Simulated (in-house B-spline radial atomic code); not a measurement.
Radial electron density of neutral einsteinium, [Rn] 5f11 7s2. Method: scalar-relativistic (X2C) B97-1, spin-polarised, spherical fractional occupations, exact exchange averaged over the configuration, Fermi nucleus of rms radius 5.85048 fm. Calculated with a B-spline radial code for spherical atoms.

One-electron X2C: radii and densities carry no picture-change correction, so inner-shell <1/r> comes out high (for 1s by about 2 % at Z = 33, 5 % at 54, 10 % at 75, 30 % at 118) and <r> low.

Columns: r (bohr), 4πr²n(r) (electrons per bohr), bar.

```
0.000202    10.18 ##
0.000256    13.48 ###
0.000325    17.68 ####
0.000411    22.89 #####
0.000521    29.46 ######
0.000661    37.63 ########
0.000838    47.61 ##########
 0.00106    59.48 #############
 0.00135    73.85 ################
 0.00171    89.83 ####################
 0.00216      107 ########################
 0.00274    124.8 ############################
 0.00348    141.3 ###############################
  0.0044    153.8 ##################################
 0.00558    160.2 ###################################
 0.00708    158.5 ###################################
 0.00897      149 #################################
  0.0114    135.6 ##############################
  0.0144    127.1 ############################
  0.0183    132.7 #############################
  0.0232    155.6 ##################################
  0.0294    185.4 #########################################
  0.0372    199.6 ############################################
  0.0472    184.7 #########################################
  0.0598    159.6 ###################################
  0.0758    161.7 ####################################
   0.096    188.6 ##########################################
   0.122    185.5 #########################################
   0.154    142.1 ###############################
   0.196    124.4 ###########################
   0.248    143.3 ################################
   0.314    124.7 ############################
   0.398    73.18 ################
   0.505    51.02 ###########
    0.64    48.78 ###########
   0.811    37.35 ########
    1.03     24.1 #####
     1.3    15.83 ###
    1.65    9.172 ##
    2.09    4.225 #
    2.65    1.757 
    3.36   0.9093 
    4.26   0.5406 
    5.41   0.2565 
    6.85  0.08057 
    8.69   0.0144 
      11 0.001366 
      14 5.616e-05
```

On this grid the curve has 4 maxima, near 0.00558, 0.0372, 0.096, 0.248 bohr.

The 7s down radial function P(r) = rR(r), positive near the nucleus:

```csv
r (bohr),P
0.000202,0.01429
0.000325,0.0188
0.000521,0.02418
0.000838,0.03055
0.00135,0.03759
0.00216,0.04417
0.00348,0.04815
0.00558,0.04508
0.00897,0.02871
0.0144,-0.005131
0.0232,-0.04683
0.0372,-0.05553
0.0598,0.01241
0.096,0.08181
0.154,-0.02249
0.248,-0.09976
0.398,0.1231
0.64,0.02534
1.03,-0.2503
1.65,0.0673
2.65,0.505
4.26,0.4991
6.85,0.2021
11,0.02694
```

The run behind this took 0.6 s of wall time on one thread (processor not recorded).
